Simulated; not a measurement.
Reactions of C2H8GeO2Si, SMILES `O[SiH2]C=[CH][GeH2][OH]`.

Isolated molecules relaxed with PBE0-D4/def2-TZVP; ΔE leaves out vibrations. CBS: MP2 limit from def2 TZ/QZ plus the TZ coupled-cluster correction, frozen cores. This one scheme is used for every species. Double bonds are as drawn, so ΔE can hold a change between cis and trans. Functionals use def2-TZVPP. For Ge outer-core shells are correlated without core-valence functions, which leaves a few kJ/mol of doubt a bond. Scalar relativity is left out up to krypton. Each species was taken in one conformer, which may not be the lowest.

```tsv
reaction	PBE-D4 (kcal/mol)	ωB97M-V (kcal/mol)	CCSD(T)/CBS(def2) (kcal/mol)
`O[SiH2]/C=[CH]\[GeH2][OH]` → `[OH][GeH]` + `C=C[SiH2]O`	19.7	20.5	22.6
`O[SiH2]/C=[CH]\[GeH2][OH]` → `C=[CH][GeH2][OH]` + `O[SiH]`	44.0	43.7	45.3
`O[SiH2]/C=[CH]\[GeH2][OH]` → `C=C[SiH](O)[GeH2][OH]`	-7.5	-4.7	-4.5
`O[SiH2]/C=[CH]\[GeH2][OH]` + H₂S → `O[SiH2]S` + `C=[CH][GeH2][OH]`	-15.7	-15.2	-15.2
`O[SiH2]/C=[CH]\[GeH2][OH]` + CH₃OH → `C[O][GeH2][OH]` + `C=C[SiH2]O`	-9.5	-10.7	-10.4
`O[SiH2]/C=[CH]\[GeH2][OH]` + `S[SiH](Cl)Cl` → `O[SiH2]S[SiH](Cl)Cl` + `C=[CH][GeH2][OH]`	-18.6	-18.0	-18.2
`O[SiH2]/C=[CH]\[GeH2][OH]` → `O[SiH](O)/C=[CH]\[GeH3]`	-19.3	-20.3	-20.0
`O[SiH2]/C=[CH]\[GeH2][OH]` + `O[SiH](O)O` → `[OH][GeH2][O][SiH](O)O` + `C=C[SiH2]O`	-15.4	-17.5	-17.0
`O[SiH2]/C=[CH]\[GeH2][OH]` → `[GeH2]` + `O/C=C/[SiH2]O`	49.7	51.4	55.8
`O[SiH2]/C=[CH]\[GeH2][OH]` + H₂O → `O/C=C/[SiH2]O` + `[OH][GeH3]`	6.4	8.3	11.7
```

Largest T1 diagnostic: 0.016, for `O[SiH]`.

Wall-clock times of runs on species here (3 to 14 atoms): PBE-D4/def2-TZVPP single point (19 runs), 0.2 to 5.5 s each on 2 to 4 threads, plus one NVIDIA H100 GPU for 5 of the runs; PBE0-D4/def2-TZVP vibrational analysis (12 runs), 0.8 s to 4 min each on 2 to 4 threads. They ran on various AMD EPYC, Arm Neoverse and Intel Xeon processors (where recorded). Some hosts and some GPUs were shared with other jobs. The program was a development build.
